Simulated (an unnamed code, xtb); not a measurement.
Relative energy of two isomers of C3H6Al2

Structure a is `[CH3][AlH][C]#[C][AlH2]`, a singlet and structure b is `[AlH2][C]1=C[CH2][AlH]1`, a singlet. Both are isolated molecules in the gas phase, relaxed with B3LYP-D3(BJ)/def2-SVP; the shapes shown needn't be the lowest conformers.

a (Å):

| atom | x (Å) | y (Å) | z (Å) |
| --- | --- | --- | --- |
| C | -3.5633 | -0.2311 | -1.3355 |
| C | -0.6492 | 0.9728 | -0.2524 |
| C | 0.5330 | 0.7692 | 0.0460 |
| Al | -2.4880 | 1.2786 | -0.7191 |
| Al | 2.3627 | 0.4627 | 0.5107 |
| H | -3.0935 | -0.7163 | -2.2093 |
| H | -4.5904 | 0.0530 | -1.6147 |
| H | -3.6279 | -1.0067 | -0.5514 |
| H | -3.0394 | 2.7545 | -0.5747 |
| H | 3.4700 | 0.6039 | -0.6078 |
| H | 2.7185 | 0.0730 | 2.0003 |

b (Å):

```xyz
11

C    -1.5107    0.1845   -0.1572
C    -0.9744    0.8815   -1.2114
C     0.5280    1.1541   -1.1590
Al   -3.3795   -0.2806    0.0068
Al    0.3056    0.1538    0.5401
H    -3.9077   -1.0932    1.2658
H    -4.4088    0.1518   -1.1285
H    -1.5689    1.2433   -2.0727
H     1.0727    0.7139   -2.0133
H     0.7658    2.2330   -1.1571
H     1.1516   -0.3777    1.7765
```

Task: Estimate which is lower in electronic energy at CCSD(T)/def2-SVP + ΔMP2/def2-TZVPP, and by roughly how much.

Result: The CCSD(T)/def2-SVP + ΔMP2/def2-TZVPP calculation puts structure a lower, by 50.6 kJ/mol.

The same difference at several levels:

| level | geometry | E(b) − E(a) (kJ/mol) | departure from the last row (kJ/mol) | job, with rough time for the two |
| --- | --- | --- | --- | --- |
| GFN2-xTB | GFN2-xTB | +10.6 | −40.1 | optimisation |
| HF/STO-3G | GFN2-xTB | +121.9 | +71.3 | single point, 0.34 s |
| r2SCAN-D4/def2-SVP | GFN2-xTB | +31.9 | −18.7 | single point, 4.6 s |
| B3LYP-D3(BJ)/def2-SVP | B3LYP-D3(BJ)/def2-SVP | +37.8 | −12.8 | optimisation, 59 s |
| HF/def2-SVP | B3LYP-D3(BJ)/def2-SVP | +65.8 | +15.2 | part of the CCSD(T) run |
| MP2/def2-SVP | B3LYP-D3(BJ)/def2-SVP | +43.8 | −6.8 | part of the CCSD(T) run |
| CCSD(T)/def2-SVP | B3LYP-D3(BJ)/def2-SVP | +42.2 | −8.4 | single point |
| CCSD(T)/def2-SVP + ΔMP2/def2-TZVPP | B3LYP-D3(BJ)/def2-SVP | +50.6 |  | single point, 28 s |

As drawn, b has 1 C=C, 1 C–C in place of 1 C≡C. Structure a has no ring, b a 4-membered ring.

None of the levels shown reverses the order. The largest departure from CCSD(T)/def2-SVP + ΔMP2/def2-TZVPP is that of HF/STO-3G, 71.3 kJ/mol. A small imaginary or near-zero mode remains, so no thermal terms are given. The last row adds to CCSD(T) the change of the MP2 difference between the two basis sets, here +8.4 kJ/mol.

The correlated steps freeze 13 core orbitals. Run with the unnamed code, xtb 6.7.1; the last row on 2 threads of Arm Neoverse V2 on a shared host.
